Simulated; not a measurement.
Reactions of C₂H₄FNO, SMILES `N=COCF`.

Program: an electronic-structure code. Geometries: PBE0-D4/def2-TZVP. ΔE: electronic, gas phase. CCSD(T)/CBS adds triple-zeta CCSD(T) − MP2 to the extrapolated MP2 energy (def2 sets, frozen cores). This one scheme is used for every species. For Se outer-core shells are correlated without core-valence functions, which leaves a few kJ/mol of doubt a bond. Scalar relativity is left out up to krypton. Each species was taken in one conformer, which may not be the lowest.

```csv
reaction,HF/CBS(def2) (eV),CCSD/CBS(def2) (eV),CCSD(T)/CBS(def2) (eV)
`N=COCF` + `[SiH2]1[SiH2][Se]1` → `FC[SiH]1[SiH2][Se]1` + `N=CO`,-0.44,-0.60,-0.60
`N=COCF` + CH₃OH → `COCF` + `N=CO`,-0.48,-0.47,-0.47
`N=COCF` + `NBO` → `N=COBN` + `OCF`,-0.16,-0.18,-0.18
`N=COCF` + `BO` → `BOC=N` + `OCF`,-0.06,-0.01,0.00
```

Largest T1 diagnostic: 0.015, for `BOC=N`.

Wall times of runs on species here: PBE0-D4/def2-TZVP vibrational analysis (10 runs), 13 s to 3 min each. They ran on 2 to 4 threads of Arm Neoverse V1 or Arm Neoverse V2 (where recorded). Some shared hosts; development build.
